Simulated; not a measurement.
Results of a calculation; reference values are marked as such.
Q: Isoelectronic series with 12 electrons, each ion in its NIST ground configuration. Level of theory: scalar-relativistic Kohn-Sham, r2SCAN, spin-polarised, spherical densities, finite nucleus; meta-GGA in the generalised Kohn-Sham scheme; Fermi nuclear charge, rms radius of each element as measured or else 0.836 A^(1/3) + 0.57 fm (a radial shooting solver on a logarithmic mesh with Libxc functionals). Total energies (hartree) and mean radii <r> (bohr):

| ion | configuration | E (hartree) | 3s | 2p | 2s |
|---|---|---|---|---|---|
| Mg | [Ne] 3s2 | -200.37071 | 3.177 | 0.6872 | 0.6941 |
| Ca8+ | [Ne] 3s2 | -658.33245 | 1.003 | 0.3232 | 0.3599 |
| Ni16+ | [Ne] 3s2 | -1393.74547 | 0.6187 | 0.2116 | 0.2411 |
| Kr24+ | [Ne] 3s2 | -2413.57222 | 0.4470 | 0.1570 | 0.1802 |
| Te40+ | [Ne] 3s2 | -5351.41270 | 0.2842 | 0.1026 | 0.1177 |
| Nd48+ | [Ne] 3s2 | -7301.8572 | 0.2386 | 0.08705 | 0.09925 |
| Er56+ | [Ne] 3s2 | -9603.4619 | 0.2043 | 0.07530 | 0.08512 |
| Os64+ | [Ne] 3s2 | -12287.7981 | 0.1774 | 0.06610 | 0.07383 |
| Po72+ | [Ne] 3s2 | -15396.4956 | 0.1556 | 0.05867 | 0.06452 |
| U80+ | [Ne] 3s2 | -18985.0425 | 0.1373 | 0.05253 | 0.05663 |
| Fm88+ | [Ne] 3s2 | -23132.6300 | 0.1216 | 0.04736 | 0.04976 |
| Hs96+ | [Ne] 3s2 | -27949.1455 | 0.1078 | 0.04292 | 0.04364 |

Estimate the row of Ru32+ ([Ne] 3s2).

A: E (hartree) -3728.13228; 3s 0.3486; 2p 0.1244; 2s 0.1430.

Timing: 13 timed runs behind this took 0.09 to 0.13 s of wall time each (median 0.1 s), on one thread (processor not recorded).
